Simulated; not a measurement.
The barium ion Ba4+, configuration [Kr] 4d10 5s2 5p4. Calculated with a radial shooting solver on a logarithmic mesh with Libxc functionals: scalar-relativistic Kohn-Sham, r2SCAN, spin-unpolarised, spherical densities, finite nucleus; meta-GGA in the generalised Kohn-Sham scheme; Fermi nuclear charge, rms radius 4.8378 fm.

Unscreened Slater integrals over Kohn-Sham orbitals (hartree).

| integral | value |
|---|---|
| F0(5p,5p) | 0.50572 |
| F2(5p,5p) | 0.27647 |
| F0(5p,5s) | 0.53300 |
| G1(5p,5s) | 0.36218 |
| F0(5p,4d) | 0.62477 |
| F2(5p,4d) | 0.18662 |
| G1(5p,4d) | 0.055378 |
| G3(5p,4d) | 0.053616 |
| F0(5p,4p) | 0.63337 |
| F2(5p,4p) | 0.16859 |
| G0(5p,4p) | 0.033595 |
| G2(5p,4p) | 0.043681 |
| F0(5s,5s) | 0.56719 |
| F0(5s,4d) | 0.68883 |
| G2(5s,4d) | 0.080249 |
| F0(5s,4p) | 0.69981 |
| G1(5s,4p) | 0.053236 |
| F0(4d,4d) | 1.1302 |
| F2(4d,4d) | 0.57632 |
| F4(4d,4d) | 0.38509 |
| F0(4d,4p) | 1.1880 |
| F2(4d,4p) | 0.60993 |
| G1(4d,4p) | 0.77604 |
| G3(4d,4p) | 0.48448 |
| F0(4p,4p) | 1.2565 |
| F2(4p,4p) | 0.66152 |

Derived for the open shells (J is the average intra-shell exchange parameter used in DFT+U). 5p: J = F2/5 = 0.05529 hartree.

The calculation behind this needed 0.1 s (wall time) on one thread (processor not recorded).
